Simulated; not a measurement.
The numbers below are computed, except where a source is named.
All-electron atom: Ac4+ in [Hg] 6p5 (the NIST ground configuration). Level of theory: Dirac Kohn-Sham, PBE, spin-unpolarised, spherical densities, finite nucleus; open shells fill j = l - 1/2 first; Fermi nuclear charge, rms radius 5.6697 fm (a radial shooting solver on a logarithmic mesh with Libxc functionals). Some entries of the table are withheld. Estimate them.

orbital,occ.,eigenvalue (hartree),<r^2> (bohr^2),r(max) (bohr)
1s1/2,2,-3924.543,0.0002874,0.008617
2s1/2,2,-724.8514,0.004257,0.05105
2p1/2,2,-698.8028,0.002951,0.03672
2p3/2,4,-579.3866,0.004120,0.04527
3s1/2,2,-181.6886,0.02752,0.1439
3p1/2,2,-169.7312,0.02479,0.1334
3p3/2,4,-142.4649,0.03097,0.1504
3d3/2,4,-123.0856,0.02335,0.1160
3d5/2,6,-117.4593,0.02500,0.1206
4s1/2,2,-46.09835,0.1288,0.3210
4p1/2,2,-40.74319,(1),0.3172
4p3/2,4,-33.75857,(2),0.3507
4d3/2,4,-25.10537,0.1587,0.3393
4d5/2,6,-23.81012,0.1679,0.3491
4f5/2,6,-12.47205,0.1665,0.2999
4f7/2,8,-12.14578,0.1713,0.3043
5s1/2,2,(3),0.5714,0.6752
5p1/2,2,(4),(5),(6)
5p3/2,4,(7),(8),(9)
5d3/2,4,-4.33637,1.009,0.8433
5d5/2,6,-4.10835,1.072,0.8677
6s1/2,2,-2.70704,2.750,1.455
6p1/2,2,-2.12430,3.380,(10)
6p3/2,3,-1.84814,4.143,(11)

Answer. 
(1) 4p1/2 <r^2> (bohr^2): 0.1290
(2) 4p3/2 <r^2> (bohr^2): 0.1575
(3) 5s1/2 eigenvalue (hartree): -10.88035
(4) 5p1/2 eigenvalue (hartree): -8.86091
(5) 5p1/2 <r^2> (bohr^2): 0.6278
(6) 5p1/2 r(max) (bohr): 0.6977
(7) 5p3/2 eigenvalue (hartree): -7.29264
(8) 5p3/2 <r^2> (bohr^2): 0.7683
(9) 5p3/2 r(max) (bohr): 0.7697
(10) 6p1/2 r(max) (bohr): 1.590
(11) 6p3/2 r(max) (bohr): 1.764

The calculation behind this took 0.19 s of wall time on one thread (processor not recorded).
